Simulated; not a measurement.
Relaxation of Ge(Me)4 (intended: SMILES [CH3][Ge]([CH3])([CH3])[CH3]; torsions set: C1-Ge2-C3-H9 = 0 deg, C1-Ge2-C4-H12 = 60 deg). Method: PBE0/def2-TZVP, restricted.

Input:
```yaml
crystal:
  periodic: [false, false, false]
  atoms:
    - { symbol: C, position_ang: [-0.2053, -1.0609, -1.666] }
    - { symbol: Ge, position_ang: [0.0018, 0.0007, 0.0008] }
    - { symbol: C, position_ang: [-0.0773, 1.9407, -0.4337] }
    - { symbol: C, position_ang: [-1.4705, -0.4522, 1.2597] }
    - { symbol: C, position_ang: [1.7515, -0.427, 0.8405] }
    - { symbol: H, position_ang: [-1.1532, -0.8395, -2.1499] }
    - { symbol: H, position_ang: [-0.1757, -2.1266, -1.4507] }
    - { symbol: H, position_ang: [0.5936, -0.8342, -2.3665] }
    - { symbol: H, position_ang: [-0.2194, 2.0928, -1.5017] }
    - { symbol: H, position_ang: [0.8451, 2.4385, -0.1417] }
    - { symbol: H, position_ang: [-0.9029, 2.4208, 0.0886] }
    - { symbol: H, position_ang: [-1.446, -1.5098, 1.5082] }
    - { symbol: H, position_ang: [-1.377, 0.1142, 2.1807] }
    - { symbol: H, position_ang: [-2.4392, -0.2294, 0.8215] }
    - { symbol: H, position_ang: [1.8419, -1.4935, 1.0214] }
    - { symbol: H, position_ang: [2.5726, -0.1237, 0.1979] }
    - { symbol: H, position_ang: [1.86, 0.0894, 1.7908] }
basis:
  gaussian: { orbitals: def2-TZVP }
hamiltonian:
  xc: pbe0
magnetization:
  spin_polarized: false
relax:
  f_tol: 0.004
  max_steps: 150
  escape_saddle: false
```

Output:

```
[...]
integrals: 0.21 GiB planned
1649 factors; their error is unknown
mean field: 1.83 GiB planned
mean field -60852.13213203 eV, -2236.2746087954 hartree, gradient 1.5e-5 eV, S^2 0.000000; 0 other end points of the search recorded, 0 dependent functions left out
the calculation of the forces begins
reference -60852.13216933 eV, -2236.2746101661 hartree; 34, 34 occupied and 210, 210 virtual orbitals, 1649 factors
relax step  19: F+E_penalty+E_count = -60852.13213203 eV  Δ(F+E_penalty+E_count) = +4.886e-3 eV  max|allowed force component| = 4.510e-1 eV/Å  Δτ_max = 0.1286 Å  (28 SCF iters, rejected (line search))
these checks for a lower state are left out or cut short: starts, cluster_reference, orbital_swaps, neighbouring_geometries, increment
integrals: 0.21 GiB planned
1649 factors; their error is unknown
mean field: 1.83 GiB planned
mean field -60852.14047210 eV, -2236.2749152875 hartree, gradient 1.4e-5 eV, S^2 0.000000; 0 other end points of the search recorded, 0 dependent functions left out
the calculation of the forces begins
reference -60852.14050935 eV, -2236.2749166562 hartree; 34, 34 occupied and 210, 210 virtual orbitals, 1649 factors
relax step  20: F+E_penalty+E_count = -60852.14047210 eV  Δ(F+E_penalty+E_count) = -3.454e-3 eV  max|allowed force component| = 9.721e-2 eV/Å  Δτ_max = 0.0643 Å  (29 SCF iters, accepted)
these checks for a lower state are left out or cut short: starts, cluster_reference, orbital_swaps, neighbouring_geometries, increment
integrals: 0.21 GiB planned
1649 factors; their error is unknown
mean field: 1.83 GiB planned
mean field -60852.14194176 eV, -2236.2749692963 hartree, gradient 1.3e-5 eV, S^2 0.000000; 0 other end points of the search recorded, 0 dependent functions left out
the calculation of the forces begins
reference -60852.14197898 eV, -2236.2749706643 hartree; 34, 34 occupied and 210, 210 virtual orbitals, 1649 factors
relax step  21: F+E_penalty+E_count = -60852.14194176 eV  Δ(F+E_penalty+E_count) = -1.470e-3 eV  max|allowed force component| = 5.484e-3 eV/Å  Δτ_max = 0.0544 Å  (28 SCF iters, accepted)
these checks for a lower state are left out or cut short: starts, cluster_reference, orbital_swaps, neighbouring_geometries, increment
integrals: 0.21 GiB planned
1649 factors; their error is unknown
mean field: 1.83 GiB planned
mean field evaluation 160: about -60851.8926 eV, gradient 3.4e-2 eV
mean field -60852.14117985 eV, -2236.2749412966 hartree, gradient 1.4e-5 eV, S^2 0.000000; 0 other end points of the search recorded, 0 dependent functions left out
the calculation of the forces begins
reference -60852.14121707 eV, -2236.2749426645 hartree; 34, 34 occupied and 210, 210 virtual orbitals, 1649 factors
relax step  22: F+E_penalty+E_count = -60852.14117985 eV  Δ(F+E_penalty+E_count) = +7.619e-4 eV  max|allowed force component| = 1.736e-1 eV/Å  Δτ_max = 0.0939 Å  (28 SCF iters, rejected (line search))
these checks for a lower state are left out or cut short: starts, cluster_reference, orbital_swaps, neighbouring_geometries, increment
integrals: 0.21 GiB planned
1649 factors; their error is unknown
mean field: 1.83 GiB planned
mean field -60852.14240079 eV, -2236.2749861654 hartree, gradient 1.3e-5 eV, S^2 0.000000; 0 other end points of the search recorded, 0 dependent functions left out
the calculation of the forces begins
reference -60852.14243800 eV, -2236.2749875328 hartree; 34, 34 occupied and 210, 210 virtual orbitals, 1649 factors
relax step  23: F+E_penalty+E_count = -60852.14240079 eV  Δ(F+E_penalty+E_count) = -4.590e-4 eV  max|allowed force component| = 1.709e-2 eV/Å  Δτ_max = 0.0331 Å  (28 SCF iters, accepted)
these checks for a lower state are left out or cut short: starts, cluster_reference, orbital_swaps, neighbouring_geometries, increment
integrals: 0.21 GiB planned
1649 factors; their error is unknown
mean field: 1.83 GiB planned
mean field -60852.14241821 eV, -2236.2749868055 hartree, gradient 1.3e-5 eV, S^2 0.000000; 0 other end points of the search recorded, 0 dependent functions left out
the calculation of the forces begins
reference -60852.14245542 eV, -2236.2749881731 hartree; 34, 34 occupied and 210, 210 virtual orbitals, 1649 factors
relax step  24: F+E_penalty+E_count = -60852.14241821 eV  Δ(F+E_penalty+E_count) = -1.742e-5 eV  max|allowed force component| = 7.417e-2 eV/Å  Δτ_max = 0.0673 Å  (27 SCF iters, accepted)
these checks for a lower state are left out or cut short: starts, cluster_reference, orbital_swaps, neighbouring_geometries, increment
integrals: 0.21 GiB planned
1649 factors; their error is unknown
mean field: 1.83 GiB planned
mean field -60852.14271599 eV, -2236.2749977489 hartree, gradient 1.3e-5 eV, S^2 0.000000; 0 other end points of the search recorded, 0 dependent functions left out
the calculation of the forces begins
reference -60852.14275319 eV, -2236.2749991159 hartree; 34, 34 occupied and 210, 210 virtual orbitals, 1649 factors
relax step  25: F+E_penalty+E_count = -60852.14271599 eV  Δ(F+E_penalty+E_count) = -2.978e-4 eV  max|allowed force component| = 7.608e-3 eV/Å  Δτ_max = 0.0192 Å  (29 SCF iters, accepted)
these checks for a lower state are left out or cut short: starts, cluster_reference, orbital_swaps, neighbouring_geometries, increment
integrals: 0.21 GiB planned
1649 factors; their error is unknown
mean field: 1.83 GiB planned
mean field evaluation 192: about -60852.1427 eV, gradient 1.3e-5 eV
mean field -60852.14272456 eV, -2236.2749980637 hartree, gradient 1.3e-5 eV, S^2 0.000000; 0 other end points of the search recorded, 0 dependent functions left out
the calculation of the forces begins
reference -60852.14276176 eV, -2236.2749994308 hartree; 34, 34 occupied and 210, 210 virtual orbitals, 1649 factors
relax step  26: F+E_penalty+E_count = -60852.14272456 eV  Δ(F+E_penalty+E_count) = -8.566e-6 eV  max|allowed force component| = 5.885e-3 eV/Å  Δτ_max = 0.0040 Å  (30 SCF iters, accepted)
these checks for a lower state are left out or cut short: starts, cluster_reference, orbital_swaps, neighbouring_geometries, increment
integrals: 0.21 GiB planned
1649 factors; their error is unknown
mean field: 1.83 GiB planned
mean field -60852.14272877 eV, -2236.2749982186 hartree, gradient 1.8e-5 eV, S^2 0.000000; 0 other end points of the search recorded, 0 dependent functions left out
the calculation of the forces begins
reference -60852.14276597 eV, -2236.2749995857 hartree; 34, 34 occupied and 210, 210 virtual orbitals, 1649 factors
relax step  27: F+E_penalty+E_count = -60852.14272877 eV  Δ(F+E_penalty+E_count) = -4.215e-6 eV  max|allowed force component| = 2.514e-4 eV/Å  Δτ_max = 0.0017 Å  (21 SCF iters, accepted)
integrals: 0.21 GiB planned
1649 factors; their error is unknown
mean field: 1.83 GiB planned
mean field -60852.14272877 eV, -2236.2749982186 hartree, gradient 2.0e-5 eV, S^2 0.000000; 1 other end points of the search recorded, 0 dependent functions left out
the calculation of the forces begins
reference -60852.14276597 eV, -2236.2749995857 hartree; 34, 34 occupied and 210, 210 virtual orbitals, 1649 factors
Total energy: -60852.14276597 eV, -2236.2749995857 hartree
Atom 0 at    -0.297214    -1.041926    -1.634057 Å, force    -0.000043     0.000048    -0.000045 eV/Å
Atom 1 at    -0.000004     0.000022    -0.000008 Å, force     0.000085    -0.000251     0.000115 eV/Å
Atom 2 at    -0.075653     1.913222    -0.421961 Å, force    -0.000026     0.000105    -0.000042 eV/Å
Atom 3 at    -1.388661    -0.434818     1.314005 Å, force    -0.000030     0.000046     0.000006 eV/Å
Atom 4 at     1.761531    -0.436422     0.741997 Å, force     0.000045     0.000037    -0.000007 eV/Å
Atom 5 at    -1.273757    -0.812724    -2.065497 Å, force    -0.000043    -0.000028     0.000014 eV/Å
Atom 6 at    -0.260648    -2.112267    -1.421104 Å, force     0.000048     0.000034     0.000005 eV/Å
Atom 7 at     0.467337    -0.815842    -2.380155 Å, force    -0.000069     0.000070    -0.000054 eV/Å
Atom 8 at     0.689165     2.177102    -1.155266 Å, force     0.000081    -0.000013     0.000128 eV/Å
Atom 9 at     0.090094     2.513046     0.475289 Å, force    -0.000165    -0.000052     0.000017 eV/Å
Atom 10 at    -1.050902     2.178910    -0.835015 Å, force     0.000076    -0.000074    -0.000155 eV/Å
Atom 11 at    -1.363411    -1.497267     1.564760 Å, force    -0.000035     0.000009    -0.000057 eV/Å
Atom 12 at    -1.242673     0.136532     2.233004 Å, force     0.000036    -0.000031     0.000026 eV/Å
Atom 13 at    -2.379641    -0.200391     0.919906 Å, force    -0.000019     0.000066     0.000044 eV/Å
Atom 14 at     1.825849    -1.499364     0.983519 Å, force    -0.000027     0.000031     0.000054 eV/Å
Atom 15 at     2.551119    -0.200603     0.025581 Å, force     0.000014    -0.000041    -0.000028 eV/Å
Atom 16 at     1.947469     0.133088     1.654903 Å, force     0.000071     0.000047    -0.000023 eV/Å
Dipole moment:    -0.000007     0.000003    -0.000017 e Å
```

Vibrations at the relaxed geometry, end of the output:

```
Atom 10 at    -1.050902     2.178910    -0.835015 Å, force     0.000066    -0.000068    -0.000096 eV/Å
Atom 11 at    -1.363411    -1.497267     1.564760 Å, force    -0.000019     0.000034    -0.000114 eV/Å
Atom 12 at    -1.242673     0.136532     2.233004 Å, force     0.000023    -0.000050    -0.000012 eV/Å
Atom 13 at    -2.379641    -0.200391     0.919906 Å, force     0.000001     0.000042     0.000082 eV/Å
Atom 14 at     1.825849    -1.499364     0.983519 Å, force    -0.000048     0.000067     0.000021 eV/Å
Atom 15 at     2.551119    -0.200603     0.025581 Å, force     0.000000    -0.000061     0.000010 eV/Å
Atom 16 at     1.947469     0.133088     1.654904 Å, force     0.000048    -0.000008    -0.000050 eV/Å
Dipole moment:    -0.000005     0.000012    -0.000007 e Å
Vibrations: 116.67 131.82 131.86 131.88 165.78 165.78 184.62 184.62 184.63 563.85 606.14 606.14 606.15 699.02 699.03 699.03 832.45 832.46 834.01 834.02 834.03 1256.56 1256.57 1256.57 1270.27 1449.41 1449.42 1449.43 1452.63 1452.65 1465.70 1465.70 1465.71 3053.01 3053.03 3053.03 3054.30 3140.52 3140.52 3140.68 3140.68 3140.68 3142.01 3142.02 3142.04 cm⁻¹, zero-point energy 3.972274 eV
```

Outcome: the intended bonds are there; minimum. Bonds are judged by distance (1.2 times the sum of covalent radii, 1.32 for bridging hydrogen, 1.5 where pieces are held stiffly; atoms across a flat four-ring of two O, N, S or halogen bridges, and doubly bridged s-block atoms, are not joined).
